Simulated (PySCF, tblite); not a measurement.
Isomers of C6H10F3P. Computed values, GFN2-xTB/tblite, gas phase, harmonic and unscaled. Errors from tens to a few hundred cm⁻¹ against measured bands are possible. One conformer each.

Electronic energies: PBE0/pcSseg-1 single points on the GFN2-xTB geometries (PySCF, gas phase).

| SMILES | electronic energy, lowest = 0 (kcal/mol) |
| --- | --- |
| CC[C@@H](C)/P=C\C(F)(F)F | 12.6 |
| C=CP(CCC)C(F)(F)F | 13.4 |
| FC(F)(F)CCP1CCC1 | 0.0 |

How do GFN2-xTB zero-point energies change the relative energies?

| SMILES | ZPE (kcal/mol) | of it from modes above 1550 cm⁻¹ | electronic (kcal/mol) | with ZPE, lowest = 0 (kcal/mol) | lowest mode (cm⁻¹) | rings |
| --- | --- | --- | --- | --- | --- | --- |
| FC(F)(F)CCP1CCC1 | 95.0 | 42.7 | 0.0 | 0.0 | 33 | 1 |
| CC[C@@H](C)/P=C\C(F)(F)F | 94.6 | 43.2 | 12.6 | 12.2 | 39 | 0 |
| C=CP(CCC)C(F)(F)F | 93.1 | 45.5 | 13.4 | 11.5 | 39 | 0 |

The zero-point energies span 1.9 kcal/mol, from `C=CP(CCC)C(F)(F)F` to `FC(F)(F)CCP1CCC1`. The lowest isomer stays, but the order above it changes.

And how do the electronic energies of GFN2-xTB itself compare?

`FC(F)(F)CCP1CCC1` 0.0; `CC[C@@H](C)/P=C\C(F)(F)F` 13.3; `C=CP(CCC)C(F)(F)F` 18.0 kcal/mol, lowest = 0. Against the energies above, taken from the same isomer `FC(F)(F)CCP1CCC1`, the largest difference is 4.6 kcal/mol.

What do entropy and thermal enthalpy add at 298.15 K and 1 bar (rigid rotor, harmonic oscillator, one conformer each)?

```
                  SMILES  point group  symmetry number  S (cal/(mol K))  H − H(0) (kcal/mol)  ZPE + H − H(0) − TS (kcal/mol)
        FC(F)(F)CCP1CCC1           C1                1            106.0                 7.45                            70.9
CC[C@@H](C)/P=C\C(F)(F)F           C1                1            109.9                 8.16                            70.0
       C=CP(CCC)C(F)(F)F           C1                1            113.7                 8.52                            67.7
```

Wall time of the runs with 20 atoms in the input, where recorded: PBE0/pcSseg-1 NMR shielding in PySCF (3 runs), 36 to 46 s each. They ran on one thread of Arm Neoverse V1 or Arm Neoverse V2 (where recorded). Each time covers all that its run computed. Some hosts were shared, so the times are rough.
